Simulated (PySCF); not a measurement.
C$_{5}$H$_{6}$, charge +1, doublet (typed; the unrestricted solution is spin-contaminated), geometry from GFN2-xTB (a state made from the parent by changing its charge; the spin is typed, not shown lowest). Base run: DF-HF/6-31G run with PySCF.

PySCF was given this input:
```python
from pyscf import gto, scf

mol = gto.M(
    atom='''
C    -0.98790887    0.71868394   -0.17988334
C     0.34059255    1.13588000   -0.13658648
C     1.21963298   -0.02978501    0.09899907
C     0.25863393   -1.15051388    0.18522641
C    -1.03765990   -0.66921693    0.01546550
H    -1.84043208    1.35716711   -0.33774019
H     0.69208927    2.14820718   -0.25459189
H     1.82671568    0.07629131    1.00725328
H     1.95930614   -0.16875085   -0.69993736
H     0.53700300   -2.17822320    0.35435878
H    -1.93442621   -1.26498019    0.03133043
''',
    basis='6-31g',
    charge=1,
    spin=1,
    verbose=3,
)

mf = scf.UHF(mol)
mf = mf.density_fit(auxbasis='def2-universal-jkfit')
mf.kernel()
mf.analyze()
```

Variants of this job, named by their change:

| change | basis functions | E (Eh) | HOMO (eV) |
|---|---|---|---|
| base | 57 | -192.46495 | -16.05 |
| basis = STO-3G | 31 | -190.25638 | -15.84 |
| basis = 6-31G* | 82 | -192.54057 | -16.04 |
| basis = def2-SVP | 100 | -192.39443 | -16.16 |
| basis = pcseg-1 | 100 | -192.47780 | -16.07 |
| basis = cc-pVDZ | 100 | -192.55536 | -16.04 |
| basis = 6-311G** | 126 | -192.58229 | -16.06 |
| basis = def2-SVPD | 148 | -192.40160 | -16.11 |
| basis = 6-311++G** | 152 | -192.58340 | -16.05 |
| basis = aug-cc-pVDZ | 169 | -192.56112 | -16.00 |
| basis = 6-311+G(2d,p) | 171 | -192.59150 | -16.02 |
| basis = def2-TZVP | 191 | -192.60775 | -16.04 |
| basis = def2-TZVPD | 239 | -192.60805 | -16.03 |

Totals compare only among sets that treat the same electrons; sets with core potentials leave the core out.

Open shells are given as the SCF converged; they aren't shown to be the lowest states, and a large step between rows can be another state.
